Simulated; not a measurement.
```yaml
crystal:
  periodic: [false, false, false]
  atoms:
    - {symbol: O, position_ang: [-0.807160, 0.413754, -1.731205]}
    - {symbol: C, position_ang: [-0.266425, 0.153189, -0.550879]}
    - {symbol: C, position_ang: [0.377573, -1.009549, -0.198156]}
    - {symbol: Ga, position_ang: [0.621790, -0.209534, 1.468465]}
    - {symbol: F, position_ang: [1.049388, 0.148878, 3.098964]}
    - {symbol: O, position_ang: [-0.353112, 1.095700, 0.372633]}
    - {symbol: H, position_ang: [-1.183666, 1.301904, -1.679887]}
    - {symbol: H, position_ang: [0.561601, -1.894363, -0.779945]}
basis:
  gaussian: {orbitals: aug-pcseg-2}
hamiltonian: {xc: {name: HF}}
correlation: {method: mp2, frozen_orbitals: {O: 9}}
scf: {lower_state_search: light}
output: {forces: true}
```

```sh
$ dft run in.yaml --threads 4 --pin off --events-out ev --progress --plain --max-ram 10444MiB
```

Shortened log:

```
Functional definition: HF
Error: "frozen_orbitals" has no count for C
```

What is wrong with this run?

Frozen orbitals are typed for one element alone, and the program wants a count for each. The program refused the input.
